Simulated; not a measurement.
## Nudged elastic band run: CH11BOSi3

input.yaml

```yaml
crystal:
  periodic: [false, false, false]
  atoms:
    - { symbol: B, position_ang: [-1.817432, -1.514039, -0.258802] }
    - { symbol: Si, position_ang: [-0.449275, -0.700158, 0.948223] }
    - { symbol: C, position_ang: [1.356778, -0.946877, 0.403316] }
    - { symbol: Si, position_ang: [1.84162, -0.07638, -1.203507] }
    - { symbol: Si, position_ang: [-1.009919, 1.604671, 0.973306] }
    - { symbol: O, position_ang: [-0.649548, 2.361553, -0.47898] }
    - { symbol: H, position_ang: [-2.910414, -1.776075, 0.15019] }
    - { symbol: H, position_ang: [-1.624226, -1.669242, -1.428765] }
    - { symbol: H, position_ang: [-0.628216, -1.146621, 2.365582] }
    - { symbol: H, position_ang: [2.025933, -0.601747, 1.20121] }
    - { symbol: H, position_ang: [1.53446, -2.024021, 0.290528] }
    - { symbol: H, position_ang: [2.246971, 1.326341, -0.939222] }
    - { symbol: H, position_ang: [2.978309, -0.780939, -1.860957] }
    - { symbol: H, position_ang: [0.703403, -0.066112, -2.166828] }
    - { symbol: H, position_ang: [-0.202673, 2.327469, 1.991104] }
    - { symbol: H, position_ang: [-2.451929, 1.754275, 1.337744] }
    - { symbol: H, position_ang: [-0.962943, 1.927402, -1.28414] }
basis:
  gaussian: { orbitals: "6-31G*" }
hamiltonian:
  xc: b3lyp
  dispersion: d4
neb:
  order_check: false
  images: 9
  f_tol: 0.05
  max_iterations: 13
  final_atoms:
    - { symbol: B, position_ang: [-1.94435079, -1.89048176, 0.35279797] }
    - { symbol: Si, position_ang: [-0.60169471, -0.54772472, 0.19963503] }
    - { symbol: C, position_ang: [1.23598788, -0.95155587, 0.07002737] }
    - { symbol: Si, position_ang: [2.12576046, 0.09731215, -1.23716296] }
    - { symbol: Si, position_ang: [-0.97072372, 1.68798812, 0.84303851] }
    - { symbol: O, position_ang: [-0.53049554, 2.70492559, -0.41587495] }
    - { symbol: H, position_ang: [-3.07410206, -1.54415029, 0.5256903] }
    - { symbol: H, position_ang: [-1.65059545, -3.03704979, 0.18976667] }
    - { symbol: H, position_ang: [-1.24636764, -1.44188414, 1.47800379] }
    - { symbol: H, position_ang: [1.74128017, -0.78473378, 1.02966505] }
    - { symbol: H, position_ang: [1.34386466, -2.01213662, -0.18739243] }
    - { symbol: H, position_ang: [2.40321944, 1.45336139, -0.7032416] }
    - { symbol: H, position_ang: [3.41157971, -0.54316271, -1.62454963] }
    - { symbol: H, position_ang: [1.28152048, 0.23075704, -2.45726646] }
    - { symbol: H, position_ang: [-0.10315602, 2.10211879, 1.97553652] }
    - { symbol: H, position_ang: [-2.40088442, 1.851879, 1.23555193] }
    - { symbol: H, position_ang: [-1.03994345, 2.6240376, -1.23422311] }
  initial_path:
    images:
      - { positions_ang: [[-1.817432, -1.514039, -0.258802], [-0.449275, -0.700158, 0.948223], [1.356778, -0.946877, 0.403316], [1.84162, -0.07638, -1.203507], [-1.009919, 1.604671, 0.973306], [-0.649548, 2.361553, -0.47898], [-2.910414, -1.776075, 0.15019], [-1.624226, -1.669242, -1.428765], [-0.628216, -1.146621, 2.365582], [2.025933, -0.601747, 1.20121], [1.53446, -2.024021, 0.290528], [2.246971, 1.326341, -0.939222], [2.978309, -0.780939, -1.860957], [0.703403, -0.066112, -2.166828], [-0.202673, 2.327469, 1.991104], [-2.451929, 1.754275, 1.337744], [-0.962943, 1.927402, -1.28414]] }
      - { positions_ang: [[-1.77207313, -1.49416643, -0.2524614], [-0.4400784, -0.66543924, 0.95666325], [1.35396319, -0.92740433, 0.41762636], [1.83591128, -0.094099, -1.20781472], [-0.97230663, 1.6161009, 0.99762571], [-0.68067995, 2.36394497, -0.47559872], [-2.80900831, -1.56380519, -0.0442034], [-1.60866409, -1.83922622, -1.2289377], [-0.74674197, -1.26017829, 2.12097335], [2.03260313, -0.55509214, 1.20983704], [1.53656391, -2.00793823, 0.33447728], [2.12954161, 1.32090482, -0.98980623], [2.99377011, -0.73100704, -1.81324252], [0.71487183, -0.19703864, -2.16799892], [-0.12204977, 2.32223602, 1.9826885], [-2.38984083, 1.7850029, 1.41693114], [-1.07488299, 1.92670514, -1.21675701]] }
      - { positions_ang: [[-1.72671426, -1.47429386, -0.2461208], [-0.4308818, -0.63072048, 0.9651035], [1.35114838, -0.90793166, 0.43193671], [1.83020255, -0.11181799, -1.21212244], [-0.93469425, 1.62753079, 1.02194542], [-0.71181189, 2.36633694, -0.47221744], [-2.70760262, -1.35153539, -0.2385968], [-1.59310217, -2.00921043, -1.02911041], [-0.86526795, -1.37373557, 1.87636471], [2.03927325, -0.50843728, 1.21846408], [1.53866782, -1.99185547, 0.37842657], [2.01211223, 1.31546865, -1.04039046], [3.00923122, -0.68107508, -1.76552804], [0.72634067, -0.32796528, -2.16916984], [-0.04142653, 2.31700304, 1.97427299], [-2.32775265, 1.8157308, 1.49611827], [-1.18682298, 1.92600828, -1.14937402]] }
      - { positions_ang: [[-1.6813554, -1.4544213, -0.2397802], [-0.4216852, -0.59600172, 0.97354375], [1.34833356, -0.888459, 0.44624707], [1.82449383, -0.12953699, -1.21643016], [-0.89708188, 1.63896069, 1.04626513], [-0.74294384, 2.36872891, -0.46883617], [-2.60619693, -1.13926558, -0.4329902], [-1.57754026, -2.17919465, -0.82928311], [-0.98379392, -1.48729286, 1.63175606], [2.04594338, -0.46178242, 1.22709112], [1.54077173, -1.9757727, 0.42237585], [1.89468284, 1.31003247, -1.0909747], [3.02469232, -0.63114311, -1.71781355], [0.7378095, -0.45889192, -2.17034077], [0.0391967, 2.31177007, 1.96585749], [-2.26566448, 1.8464587, 1.57530541], [-1.29876297, 1.92531142, -1.08199103]] }
      - { positions_ang: [[-1.63599653, -1.43454873, -0.23343961], [-0.4124886, -0.56128297, 0.981984], [1.34551875, -0.86898633, 0.46055742], [1.8187851, -0.14725599, -1.22073788], [-0.8594695, 1.65039059, 1.07058484], [-0.77407579, 2.37112088, -0.46545489], [-2.50479123, -0.92699578, -0.62738359], [-1.56197834, -2.34917886, -0.62945582], [-1.10231989, -1.60085014, 1.38714741], [2.05261351, -0.41512756, 1.23571816], [1.54287564, -1.95968994, 0.46632513], [1.77725346, 1.3045963, -1.14155893], [3.04015343, -0.58121115, -1.67009907], [0.74927833, -0.58981856, -2.17151169], [0.11981994, 2.30653709, 1.95744199], [-2.20357631, 1.8771866, 1.65449255], [-1.41070296, 1.92461455, -1.01460804]] }
      - { positions_ang: [[-1.59063766, -1.41467616, -0.22709901], [-0.403292, -0.52656421, 0.99042426], [1.34270394, -0.84951366, 0.47486778], [1.81307638, -0.16497499, -1.2250456], [-0.82185713, 1.66182049, 1.09490454], [-0.80520773, 2.37351284, -0.46207361], [-2.40338554, -0.71472597, -0.82177699], [-1.54641643, -2.51916308, -0.42962852], [-1.22084587, -1.71440743, 1.14253876], [2.05928363, -0.3684727, 1.24434521], [1.54497955, -1.94360717, 0.51027441], [1.65982407, 1.29916012, -1.19214316], [3.05561454, -0.53127919, -1.62238459], [0.76074717, -0.7207452, -2.17268261], [0.20044317, 2.30130411, 1.94902648], [-2.14148813, 1.9079145, 1.73367968], [-1.52264295, 1.92391769, -0.94722505]] }
      - { positions_ang: [[-1.66138029, -1.50983728, -0.11111961], [-0.44297255, -0.53079631, 0.83226641], [1.32136073, -0.8699221, 0.3938997], [1.8756132, -0.11251756, -1.22746907], [-0.85163045, 1.66705401, 1.04453134], [-0.75026529, 2.43979539, -0.45283388], [-2.53752885, -0.88061083, -0.55228353], [-1.56725224, -2.62274042, -0.30574948], [-1.22595022, -1.65990277, 1.20963177], [1.99568294, -0.45172492, 1.20140918], [1.50475657, -1.95731306, 0.37074105], [1.80850315, 1.33000038, -1.09436285], [3.12680757, -0.53365589, -1.6228176], [0.86490183, -0.53044475, -2.22959938], [0.13972333, 2.26146705, 1.95432849], [-2.19336739, 1.8967074, 1.63405413], [-1.42610305, 2.06394167, -1.00462466]] }
      - { positions_ang: [[-1.73212291, -1.6049984, 0.00485978], [-0.48265309, -0.53502841, 0.67410857], [1.30001752, -0.89033054, 0.31293162], [1.93815001, -0.06006013, -1.22989254], [-0.88140376, 1.67228754, 0.99415813], [-0.69532286, 2.50607794, -0.44359415], [-2.67167215, -1.0464957, -0.28279008], [-1.58808804, -2.72631777, -0.18187045], [-1.23105458, -1.60539812, 1.27672477], [1.93208225, -0.53497713, 1.15847315], [1.4645336, -1.97101895, 0.23120768], [1.95718222, 1.36084063, -0.99658254], [3.19800061, -0.5360326, -1.6232506], [0.96905649, -0.3401443, -2.28651615], [0.07900349, 2.22162998, 1.9596305], [-2.24524665, 1.8855003, 1.53442858], [-1.32956315, 2.20396566, -1.06202427]] }
      - { positions_ang: [[-1.80286554, -1.70015952, 0.12083918], [-0.52233363, -0.53926051, 0.51595072], [1.27867431, -0.91073899, 0.23196354], [2.00068683, -0.0076027, -1.23231602], [-0.91117708, 1.67752107, 0.94378492], [-0.64038042, 2.57236049, -0.43435441], [-2.80581545, -1.21238056, -0.01329662], [-1.60892384, -2.82989511, -0.05799141], [-1.23615893, -1.55089346, 1.34381778], [1.86848155, -0.61822935, 1.11553711], [1.42431062, -1.98472484, 0.09167431], [2.1058613, 1.39168089, -0.89880223], [3.26919364, -0.5384093, -1.62368361], [1.07321115, -0.14984386, -2.34343292], [0.01828366, 2.18179292, 1.96493251], [-2.2971259, 1.8742932, 1.43480303], [-1.23302325, 2.34398964, -1.11942388]] }
      - { positions_ang: [[-1.87360816, -1.79532064, 0.23681858], [-0.56201417, -0.54349262, 0.35779288], [1.2573311, -0.93114743, 0.15099545], [2.06322364, 0.04485472, -1.23473949], [-0.9409504, 1.68275459, 0.89341172], [-0.58543798, 2.63864304, -0.42511468], [-2.93995876, -1.37826542, 0.25619684], [-1.62975965, -2.93347245, 0.06588763], [-1.24126329, -1.4963888, 1.41091079], [1.80488086, -0.70148156, 1.07260108], [1.38408764, -1.99843073, -0.04785906], [2.25454037, 1.42252114, -0.80102191], [3.34038667, -0.54078601, -1.62411662], [1.17736582, 0.04045659, -2.40034969], [-0.04243618, 2.14195585, 1.97023452], [-2.34900516, 1.8630861, 1.33517748], [-1.13648335, 2.48401362, -1.1768235]] }
      - { positions_ang: [[-1.94435079, -1.89048176, 0.35279797], [-0.60169471, -0.54772472, 0.19963503], [1.23598788, -0.95155587, 0.07002737], [2.12576046, 0.09731215, -1.23716296], [-0.97072372, 1.68798812, 0.84303851], [-0.53049554, 2.70492559, -0.41587495], [-3.07410206, -1.54415029, 0.5256903], [-1.65059545, -3.03704979, 0.18976667], [-1.24636764, -1.44188414, 1.47800379], [1.74128017, -0.78473378, 1.02966505], [1.34386466, -2.01213662, -0.18739243], [2.40321944, 1.45336139, -0.7032416], [3.41157971, -0.54316271, -1.62454963], [1.28152048, 0.23075704, -2.45726646], [-0.10315602, 2.10211879, 1.97553652], [-2.40088442, 1.851879, 1.23555193], [-1.03994345, 2.6240376, -1.23422311]] }
```

Launched with:

```bash
$ dft run input.yaml --threads 2 --pin off --max-ram 3072MiB --backend cpu --events-out ev --progress --plain --runs-dir out
```

Output, in part (warnings, iteration lines):

```
NEB end point (image 0): max|allowed force component| = 1.906e-2 eV/Å (the criterion of neb.relax_end_points is 1.000e-2)
NEB end point (image 10): max|allowed force component| = 8.633e-3 eV/Å (the criterion of neb.relax_end_points is 1.000e-2)
NEB iter   1: max|band force component| = 9.843e0 eV/Å  barrier→ = 3.9251 eV  barrier← = 3.7389 eV  Δτ_max = 0.2000 Å  (291 SCF iters)
NEB iter   2: max|band force component| = 2.836e0 eV/Å  barrier→ = 1.1182 eV  barrier← = 0.9319 eV  Δτ_max = 0.2000 Å  (265 SCF iters)
NEB iter   3: max|band force component| = 1.382e0 eV/Å  barrier→ = 0.5780 eV  barrier← = 0.3918 eV  Δτ_max = 0.1969 Å  (264 SCF iters)
NEB iter   4: max|band force component| = 5.725e-1 eV/Å  barrier→ = 0.4396 eV  barrier← = 0.2534 eV  Δτ_max = 0.2000 Å  (254 SCF iters)
NEB iter   5: max|band force component| = 2.819e-1 eV/Å  barrier→ = 0.3990 eV  barrier← = 0.2128 eV  CI = image 5  Δτ_max = 0.2000 Å  (254 SCF iters)
NEB iter   6: max|band force component| = 3.912e-1 eV/Å  barrier→ = 0.3613 eV  barrier← = 0.1751 eV  CI = image 5  Δτ_max = 0.1003 Å  (254 SCF iters)
NEB iter   7: max|band force component| = 2.892e-1 eV/Å  barrier→ = 0.3374 eV  barrier← = 0.1511 eV  CI = image 5  Δτ_max = 0.1004 Å  (258 SCF iters)
NEB iter   8: max|band force component| = 2.110e-1 eV/Å  barrier→ = 0.3219 eV  barrier← = 0.1357 eV  CI = image 5  Δτ_max = 0.0860 Å  (256 SCF iters)
NEB iter   9: max|band force component| = 1.365e-1 eV/Å  barrier→ = 0.3166 eV  barrier← = 0.1304 eV  CI = image 5  Δτ_max = 0.0720 Å  (248 SCF iters)
NEB iter  10: max|band force component| = 1.729e-1 eV/Å  barrier→ = 0.3133 eV  barrier← = 0.1271 eV  CI = image 5  Δτ_max = 0.0361 Å  (247 SCF iters)
NEB iter  11: max|band force component| = 1.584e-1 eV/Å  barrier→ = 0.3108 eV  barrier← = 0.1246 eV  CI = image 5  Δτ_max = 0.0362 Å  (252 SCF iters)
NEB iter  12: max|band force component| = 1.698e-1 eV/Å  barrier→ = 0.3087 eV  barrier← = 0.1225 eV  CI = image 5  Δτ_max = 0.0180 Å  (256 SCF iters)
NEB iter  13: max|band force component| = 8.103e-2 eV/Å  barrier→ = 0.3077 eV  barrier← = 0.1215 eV  CI = image 5  Δτ_max = 0.0361 Å  (224 SCF iters)
Error: NEB band did not converge after 13 iterations: max|band force component| = 8.10e-2 eV/Å (threshold 5.0e-2); raise `neb.max_iterations` in a new run, which can start from the last band evaluated (`neb.initial_path`, with `crystal.atoms` and `neb.final_atoms` set to its first and last images), …
```

The run ended unconverged. The band didn't meet its force threshold, so its energies are provisional: the largest band force was still 0.08 eV/Å, and over the last iterations the top stayed at 0.31 eV.

Final band:

```json
{"image": "0", "path coordinate (Å)": "0.00", "energy (eV)": "0.00"}
{"image": "1", "path coordinate (Å)": "0.84", "energy (eV)": "0.01"}
{"image": "2", "path coordinate (Å)": "1.68", "energy (eV)": "0.03"}
{"image": "3", "path coordinate (Å)": "2.52", "energy (eV)": "0.06"}
{"image": "4", "path coordinate (Å)": "3.37", "energy (eV)": "0.13"}
{"image": "5", "path coordinate (Å)": "4.21", "energy (eV)": "0.31"}
{"image": "6", "path coordinate (Å)": "4.98", "energy (eV)": "0.21"}
{"image": "7", "path coordinate (Å)": "5.75", "energy (eV)": "0.20"}
{"image": "8", "path coordinate (Å)": "6.52", "energy (eV)": "0.20"}
{"image": "9", "path coordinate (Å)": "7.30", "energy (eV)": "0.19"}
{"image": "10", "path coordinate (Å)": "8.07", "energy (eV)": "0.19"}
```

Time of the run: 12 min on 2 threads of AMD EPYC 7R43 64-Core Processor (Zen 3), on a shared host, peak memory 0.37 GiB.
